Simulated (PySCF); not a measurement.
## Working out the ionisation energy of Po+

Po+ [Xe] 4f14 5d10 6s2 6p3 (4S) → Po(2+) [Xe] 4f14 5d10 6s2 6p2 (3P). Calculation: PySCF 2.14, in def2-QZVPPD with the def2 core potential (60 electrons); a scalar-relativistic core potential. Frozen: nothing. Energies in hartree (1 hartree = 27.21139 eV):

| part | Po+ (lower) | Po(2+) (upper) |
| --- | --- | --- |
| UHF | -236.459905 | -235.818107 |
| MP2 opposite-spin | -0.407013 | -0.397190 |
| MP2 same-spin | -0.232242 | -0.218814 |

What does Hartree-Fock give?

(-235.818107) − (-236.459905) = 0.641798 hartree = 17.464 eV.

What do MP2 and SCS-MP2 (6/5 opposite-spin, 1/3 same-spin) give?

The opposite-spin parts differ by 0.267 eV and the same-spin parts by 0.365 eV. MP2: 17.464 + (0.267) + (0.365) = 18.096 eV. SCS-MP2: 17.464 + 1.2 × (0.267) + (0.365)/3 = 17.906 eV.

Reference: 19.3 ± 1.7 eV (semi-empirical (NIST evaluation); NIST Atomic Spectra Database, ionization energies), between the lowest levels; spin-orbit coupling is absent from the calculation.

What remains against the reference includes basis incompleteness and correlation beyond second order.
